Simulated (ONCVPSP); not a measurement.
## Which change was made? (At, ONCV)

At (Z = 85), optimised norm-conserving Vanderbilt (ONCV), made with ONCVPSP 4.0.1 (PBE, scalar-relativistic). Core [Kr] 4d10 4f14, reference 5s2 5p6 5d10 6s1.5 6p5.5. Waves: 5s+6s: rc 1.20 bohr, ncon 3, nbas 6, qcut 11 1/bohr, 2 projectors; 5p+6p: rc 1.40 bohr, ncon 5, nbas 10, qcut 12.5 1/bohr, 2 projectors; 5d: rc 1.55 bohr, ncon 4, nbas 9, qcut 12 1/bohr, 2 projectors, debl 2.8 Ha. Local part: polynomial inside 1.05 bohr (lpopt 5, dvloc0 0 Ha). Core correction: Teter function, fcfact 4.75, rcfact 1.2.

Cutoffs, loose and tight: the cutoffs (Ha) at which the residual kinetic energy of the hardest occupied pseudo-wave falls to 1 and 0.1 mHa per electron. They do not see the model core or the augmentation charge, which bear on the density cutoff. Test errors are all-electron minus pseudo excitation energies from the reference, over the configurations 5s2 5p6 5d10 6s2 6p5; 5s2 5p6 5d10 6s2 6p4; 5s2 5p6 5d10 6s2 6p3; 5s2 5p6 5d9 6s2 6p5; variants that change the core or the reference have their own tests.

The base gives: outcome: generated; cutoff, loose: 53 Ha; cutoff, tight: 61 Ha; bound ghosts: none; GHOST(+) flags above zero: s; largest test error (meV): -30.

Task: After one change the result is: outcome: generated; cutoff, loose: 53 Ha; cutoff, tight: 61 Ha; bound ghosts: none; GHOST(+) flags above zero: s; largest test error (meV): -22. Which change was it?
A. d: rc 1.92
B. d: rc 2.24
C. d: rc 1.04; local potential polynomial inside 1.04 bohr (lpopt 5, dvloc0 0 Ha)

Result: C. The others give: d: rc 2.24 → outcome: generated; cutoff, loose: 53 Ha; cutoff, tight: 61 Ha; bound ghosts: none; GHOST(+) flags above zero: s; largest test error (meV): -737 | d: rc 1.92 → outcome: generated; cutoff, loose: 53 Ha; cutoff, tight: 61 Ha; bound ghosts: none; GHOST(+) flags above zero: s; largest test error (meV): -13.

Run times: 4 timed runs behind this took 4.8 to 4.9 s of wall time each, on one thread (processor not recorded).
